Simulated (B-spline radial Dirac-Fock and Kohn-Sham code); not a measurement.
**Radiative decay of the M4 hole in Sg⁶⁺**

System: the Sg⁶⁺ ion, configuration [Rn] 5f14 (predicted ground configuration).

Model: a relativistic independent-particle model: LDA orbitals of the hole state, radiative multipoles to third order, Auger rates from the Coulomb interaction with a continuum orbital, Dirac-Fock energies. Program: a radial B-spline solver.

```csv
line,multipole,energy (eV),width (meV),share (%)
Mζ2,E1,3416.3,18.6,3.97
M4-N3,E1,3947.1,1.30,0.277
Mβ,E1,4848.2,387,82.5
M4-O2,E1,5132.2,4.73,1.01
M4-O3,E1,5274.3,0.336,0.0717
M4-P2,E1,5578.6,0.934,0.199
M4-O6,E1,5606.3,55.6,11.9
```

The listed lines hold 99.9 % of the radiative rate. The radiative width is 0.469 eV in the length form and 0.472 eV in the velocity form; the two differ because the transition energies are not eigenvalue differences of the potential that gave the orbitals.

Values without a named source are computed, but for edge energies of neutral atoms, which are taken from tables.
